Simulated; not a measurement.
Reactions of `C[NH][InH][CH3]`.

Computed with an electronic-structure code on PBE0-D4/def2-TZVP structures; ΔE is electronic, products minus reactants. CCSD(T)/CBS is the MP2 limit (def2-TZVPP, def2-QZVPP) plus CCSD(T) − MP2 in def2-TZVPP, frozen cores. This one scheme is used for every species. DFT in def2-TZVPP. B3LYP here is the variant with VWN-RPA as its local correlation; programs differ in this. def2 core potentials past Kr. For Br, In, Li outer-core shells are correlated without core-valence functions, which leaves a few kJ/mol of doubt a bond. Scalar relativity is left out up to krypton. One conformer a species, not always the lowest.

| reaction | CCSD(T)/CBS(def2) (kJ/mol) |
| --- | --- |
| `C[NH][InH][CH3]` → `[CH3][InH2]` + `C=N` | ? |
| `C[NH][InH][CH3]` + PH₃ → `[CH3][InH][PH2]` + CH₃NH₂ | -33 |
| `C[NH][InH][CH3]` + `[SiH3]P` → `[CH3][InH][PH2]` + `CN[SiH3]` | -57 |
| `C[NH][InH][CH3]` + HCl → `[CH3][InH][Cl]` + CH₃NH₂ | -115 |
| `C[NH][InH][CH3]` + HBr → `[CH3][InH][Br]` + CH₃NH₂ | -133 |
| `C[NH][InH][CH3]` + `C#N` → `[CH3][InH][C]#N` + CH₃NH₂ | ? |
| `C[NH][InH][CH3]` + `C=CF` → `[CH3][InH]/[CH]=C\F` + CH₃NH₂ | 22 |
| `C[NH][InH][CH3]` + `O[SiH3]` → `[CH3][InH][O][SiH3]` + CH₃NH₂ | -47 |
| `C[NH][InH][CH3]` + H₂O → `C[NH][InH][OH]` + CH₄ | -53 |
| `C[NH][InH][CH3]` + `[Li][OH]` → `[Li][O]C` + `C[NH][InH2]` | ? |

Task: Fill in the missing values. (Estimate.)

Result: The calculation gave: `C[NH][InH][CH3]` → `[CH3][InH2]` + `C=N`: +152.5 kJ/mol; `C[NH][InH][CH3]` + `C#N` → `[CH3][InH][C]#N` + CH₃NH₂: -32.1 kJ/mol; `C[NH][InH][CH3]` + `[Li][OH]` → `[Li][O]C` + `C[NH][InH2]`: +84.9 kJ/mol.

Largest T1 diagnostic: 0.016, for `C[NH][InH2]`.

Wall-clock times of runs on species here (2 to 12 atoms): PBE0-D4/def2-TZVPP single point (24 runs), 0.2 to 6.5 s each on 2 to 4 threads; PBE0-D4/def2-TZVP vibrational analysis (23 runs), 0.8 s to 3.4 min each on 2 to 4 threads, plus one NVIDIA H100 GPU for one of the runs. They ran on various AMD EPYC, Arm Neoverse and Intel Xeon processors (where recorded). Some hosts and some GPUs were shared with other jobs. The program was a development build.
